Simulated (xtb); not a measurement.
xtb input (GFN1-xTB):

```bash
xtb mol.xyz --gfn 1 --sp --chrg -1 --uhf 0
```
mol.xyz:
```
9

C      1.56741911     0.19226190    -0.24238186
C      0.25541148     0.08046390     0.08999925
C     -0.91196046     0.43794183     0.72246319
C     -0.97167878    -0.65593163    -0.33290280
H      2.04624097    -0.53299267    -0.89217095
H      2.19702805     0.97552997     0.17314871
H     -1.42213992     1.39605464     0.69285021
H     -1.16542224    -1.69042698    -0.02450359
H     -1.29085491    -0.47658087    -1.37239106
```

Output:

```
           -------------------------------------------------
          |                Calculation Setup                |
           -------------------------------------------------

           -------------------------------------------------
          |                 G F N 1 - x T B                 |
           -------------------------------------------------

        Reference                      10.1021/acs.jctc.7b00118
      * Hamiltonian:
        H0-scaling (s, p, d)           1.850000    2.250000    2.000000
        zeta-weighting                 0.000000
      * Dispersion:
        s8                             2.400000
        a1                             0.630000
        a2                             5.000000
        s9                             0.000000
      * Repulsion:
        kExp                           1.500000
        rExp                           1.000000
      * Coulomb:
        alpha                          2.000000
        third order                    atomic
        anisotropic                    false
      * Halogen bond correction:
        rad-scale                      1.300000
        damping                        0.440000

          ...................................................
          :                      SETUP                      :
          :.................................................:
          :  # basis functions                  26          :
          :  # atomic orbitals                  26          :
          :  # shells                           18          :
          :  # electrons                        22          :
          :  # halogen bonds                     0          :
          :  max. iterations                   250          :
          :  Hamiltonian                  GFN1-xTB          :
          :  restarted?                      false          :
          :  GBSA solvation                  false          :
          :  PC potential                    false          :
          :  electronic temp.          300.0000000     K    :
          :  accuracy                    1.0000000          :
          :  -> integral cutoff          0.2500000E+02      :
          :  -> integral neglect         0.1000000E-07      :
          :  -> SCF convergence          0.1000000E-05 Eh   :
          :  -> wf. convergence          0.2000000E-04 e    :
          :  Broyden damping             0.4000000          :
          :  net charge                         -1          :
          :  unpaired electrons                  0          :
          ...................................................

 iter      E             dE          RMSdq      gap      omega  full diag
   1    -11.3857040 -0.113857E+02  0.103E+01    4.52       0.0  T
   2    -11.4161270 -0.304231E-01  0.604E+00    3.93       1.0  T
   3    -11.4164517 -0.324698E-03  0.850E-01    3.98       1.0  T
   4    -11.4167922 -0.340452E-03  0.115E-01    3.95       1.0  T
   5    -11.4168140 -0.217646E-04  0.324E-02    3.96       1.0  T
   6    -11.4168153 -0.133750E-05  0.505E-03    3.95       6.6  T
   7    -11.4168153 -0.373021E-07  0.120E-03    3.95      27.7  T
   8    -11.4168153 -0.294328E-08  0.992E-05    3.95     336.1  T
   9    -11.4168153 -0.233840E-10  0.319E-05    3.95    1044.1  T

   *** convergence criteria satisfied after 9 iterations ***

         #    Occupation            Energy/Eh            Energy/eV
      -------------------------------------------------------------
         1        2.0000           -0.4138139             -11.2604
       ...           ...                  ...                  ...
         5        2.0000           -0.3110237              -8.4634
         6        2.0000           -0.3012672              -8.1979
         7        2.0000           -0.2854423              -7.7673
         8        2.0000           -0.2142224              -5.8293
         9        2.0000           -0.2008002              -5.4641
        10        2.0000           -0.1865473              -5.0762
        11        2.0000           -0.1095792              -2.9818 (HOMO)
        12                          0.0357274               0.9722 (LUMO)
        13                          0.1003545               2.7308
        14                          0.1096877               2.9848
        15                          0.1416518               3.8545
        16                          0.1520460               4.1374
       ...                                ...                  ...
        26                          0.9805835              26.6830
      -------------------------------------------------------------
                  HL-Gap            0.1453066 Eh            3.9540 eV
             Fermi-level           -0.0369259 Eh           -1.0048 eV

 SCC (total)                   0 d,  0 h,  0 min,  0.006 sec
 SCC setup                      ...        0 min,  0.000 sec (  1.829%)
 Dispersion                     ...        0 min,  0.000 sec (  0.993%)
 classical contributions        ...        0 min,  0.000 sec (  0.487%)
 integral evaluation            ...        0 min,  0.001 sec ( 22.394%)
 iterations                     ...        0 min,  0.002 sec ( 29.473%)
 molecular gradient             ...        0 min,  0.003 sec ( 41.545%)
 printout                       ...        0 min,  0.000 sec (  2.713%)

         :::::::::::::::::::::::::::::::::::::::::::::::::::::
         ::                     SUMMARY                     ::
         :::::::::::::::::::::::::::::::::::::::::::::::::::::
         :: total energy             -11.233386225627 Eh    ::
         :: gradient norm              0.019670657762 Eh/a0 ::
         :: HOMO-LUMO gap              3.953994148461 eV    ::
         ::.................................................::
         :: SCC energy               -11.416815341431 Eh    ::
         :: -> electrostatic           0.120021676070 Eh    ::
         :: repulsion energy           0.185755993610 Eh    ::
         :: dispersion energy         -0.002326877806 Eh    ::
         :: halogen bond corr.         0.000000000000 Eh    ::
         :: add. restraining           0.000000000000 Eh    ::
         :: total charge              -1.000000000000 e     ::
         :::::::::::::::::::::::::::::::::::::::::::::::::::::

           -------------------------------------------------
          |                Property Printout                |
           -------------------------------------------------

    * Orbital Energies and Occupations

         #    Occupation            Energy/Eh            Energy/eV
      -------------------------------------------------------------
         1        2.0000           -0.4138139             -11.2604
         2        2.0000           -0.3876960             -10.5497
         3        2.0000           -0.3613573              -9.8330
         4        2.0000           -0.3246777              -8.8349
         5        2.0000           -0.3110237              -8.4634
         6        2.0000           -0.3012672              -8.1979
         7        2.0000           -0.2854423              -7.7673
         8        2.0000           -0.2142224              -5.8293
         9        2.0000           -0.2008002              -5.4641
        10        2.0000           -0.1865473              -5.0762
        11        2.0000           -0.1095792              -2.9818 (HOMO)
        12                          0.0357274               0.9722 (LUMO)
        13                          0.1003545               2.7308
        14                          0.1096877               2.9848
        15                          0.1416518               3.8545
        16                          0.1520460               4.1374
        17                          0.1571118               4.2752
Note: The following floating-point exceptions are signalling: IEEE_DENORMAL
normal termination of xtb
        18                          0.1811671               4.9298
        19                          0.3909881              10.6393
        20                          0.4510020              12.2724
        21                          0.5039265              13.7125
        22                          0.5546503              15.0928
       ...                                ...                  ...
        26                          0.9805835              26.6830
      -------------------------------------------------------------
                  HL-Gap            0.1453066 Eh            3.9540 eV
             Fermi-level           -0.0369259 Eh           -1.0048 eV

  Mulliken/CM5 charges         n(s)   n(p)   n(d)
     1C    -0.33475 -0.43185   0.995  3.339  0.000
     2C     0.04661  0.03085   1.050  2.903  0.000
     3C    -0.40803 -0.46155   1.107  3.301  0.000
     4C    -0.07700 -0.17298   0.972  3.105  0.000
     5H    -0.03594  0.01651   1.036  0.000  0.000
     6H    -0.03312  0.01887   1.033  0.000  0.000
     7H    -0.03655  0.01703   1.037  0.000  0.000
     8H    -0.06290 -0.01059   1.063  0.000  0.000
     9H    -0.05832 -0.00629   1.058  0.000  0.000

Wiberg/Mayer (AO) data.
largest (>0.10) Wiberg bond orders for each atom

 ---------------------------------------------------------------------------
     #   Z sym  total        # sym  WBO       # sym  WBO       # sym  WBO
 ---------------------------------------------------------------------------
     1   6 C    3.824 --     2 C    1.618     5 H    0.980     6 H    0.978
                             3 C    0.208
     2   6 C    3.950 --     1 C    1.618     3 C    1.350     4 C    0.962
     3   6 C    3.556 --     2 C    1.350     7 H    0.980     4 C    0.946
                             1 C    0.208
     4   6 C    3.905 --     8 H    0.978     9 H    0.971     2 C    0.962
                             3 C    0.946
     5   1 H    1.012 --     1 C    0.980
     6   1 H    1.012 --     1 C    0.978
     7   1 H    1.020 --     3 C    0.980
     8   1 H    1.034 --     4 C    0.978
     9   1 H    1.011 --     4 C    0.971
 ---------------------------------------------------------------------------

Topologies differ in total number of bonds
Writing topology from bond orders to xtbtopo.mol

 dipole moment from electron density (au)
     X       Y       Z
   0.0387  -0.1960  -0.6800  total (Debye):    1.801

           -------------------------------------------------
          | TOTAL ENERGY              -11.233386225627 Eh   |
          | GRADIENT NORM               0.019670657762 Eh/α |
          | HOMO-LUMO GAP               3.953994148461 eV   |
           -------------------------------------------------

------------------------------------------------------------------------
------------------------------------------------------------------------
 total:
 SCF:
```

It need not be the lowest isomer of its formula. Whether it binds its extra electron was not tested at this geometry.
